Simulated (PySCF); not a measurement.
**Computed properties of Al(Cl)(OH)2(NH3) (AlClH5NO2), SMILES N.[OH][Al]([OH])[Cl] (of its parts, which are bonded in the computed structure), neutral, multiplicity 1**

Al(Cl)(OH)2(NH3) (AlClH5NO2), SMILES N.[OH][Al]([Cl])[OH] (of its parts, which are bonded in the computed structure), neutral, multiplicity 1. Coordinates come from a r2SCAN-D4/def2-SVP optimisation. The structure was generated by enumeration; whether it is a known compound was not checked. One conformer was computed; it need not be the lowest. All values are computed for the isolated molecule unless a solvent is named; none is compared with measurement here.

**Structure.** The optimised structure has Cs symmetry. All 24 harmonic modes at r2SCAN-D4/def2-SVP (PySCF) are real, so it is a minimum.

**Vibrations.** The strongest infrared lines (harmonic, unscaled, degenerate partners summed) lie at 1187 cm⁻¹ (251 km/mol, H 81 %, N 19 %), 561 cm⁻¹ (201 km/mol, H 84 %, O 16 %), 658 cm⁻¹ (165 km/mol, H 67 %, N 12 %, Al 12 %, O 9 %). The softest mode is at 32 cm⁻¹ and the zero-point energy is 42.2 kcal/mol.

**Electronic structure.** B3LYP/def2-TZVP (PySCF) places the frontier levels at -7.57 and -0.43 eV, a gap of 7.14 eV, and gives a dipole moment of 3.55 D and a mean polarisability of 50.6 bohr³. PBE/def2-TZVP (PySCF) at the same geometry gives -6.22 and -0.90 eV, so its gap is 1.82 eV narrower. An orbital gap is neither the optical nor the fundamental gap.

**Excitations.** TDDFT-ωB97X/def2-SVPD (PySCF) has S1 at 7.24 eV (171 nm, f = 0.001, dark); the most intense of the 10 singlets computed lies at 8.48 eV (f = 0.20). T1 (TDA) is at 7.05 eV. TDDFT-PBE/def2-SVPD (PySCF) puts S1 at 5.18 eV. No vertical singlet excitation falls in the visible range (under 3.1 eV).

**NMR.** GIAO shifts at PBE0/pcSseg-1 (PySCF) (non-relativistic, atoms alike by connectivity averaged): ¹H from 1.2 to 2.4 ppm against TMS. Without spin–orbit terms, shifts of atoms bonded to Cl or Br come out too high.
